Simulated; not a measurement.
Consider the substitution at a C–Si bond: `C[SiH2]B(O)O` + `N[SiH2]F` → `CN[SiH2]F` + `OB(O)[SiH3]`.

Isolated molecules relaxed with PBE0-D4/def2-TZVP; ΔE leaves out vibrations. CBS: MP2 limit from def2 TZ/QZ plus the TZ coupled-cluster correction, frozen cores. DFT in def2-TZVPP. B3LYP here is the variant with VWN-RPA as its local correlation; programs differ in this. Each species was taken in one conformer, which may not be the lowest.

(1) Is it downhill or uphill in electronic energy at CCSD(T)/CBS, and by how much? (Estimate.)

(2) What do these levels give: B3LYP-D4, ωB97X-V, PBE, r2SCAN, PBE0, B3LYP, HF/def2-TZVPP, CCSD/def2-TZVPP, SCS-MP2/def2-QZVPP, HF/CBS(def2), MP2/CBS(def2), CCSD/CBS(def2)? (An estimate is asked.)

Largest T1 diagnostic among the species: 0.014.

Results:

(1) The calculation gave: Uphill: ΔE = +0.86 eV.

(2) Computed: B3LYP-D4 0.80, ωB97X-V 0.82, PBE 0.84, r2SCAN 0.91, PBE0 0.85, B3LYP 0.79, HF/def2-TZVPP 0.73, CCSD/def2-TZVPP 0.82, SCS-MP2/def2-QZVPP 0.84, HF/CBS(def2) 0.73, MP2/CBS(def2) 0.92, CCSD/CBS(def2) 0.85 eV.

In def2-TZVPP, CCSD(T) changes the Hartree–Fock value by +0.10 eV (the triples alone add +0.01 eV) and MP2 changes it by +0.16 eV.

Wall times of runs on species here (7 to 12 atoms): PBE0-D4/def2-TZVPP single point (4 runs), 1.8 to 3.4 s each on 2 to 4 threads; PBE0-D4/def2-TZVP vibrational analysis (3 runs), 43 s to 3.2 min each on 2 threads. They ran on various AMD EPYC and Arm Neoverse processors (where recorded). Some hosts were shared with other jobs. The program was a development build.
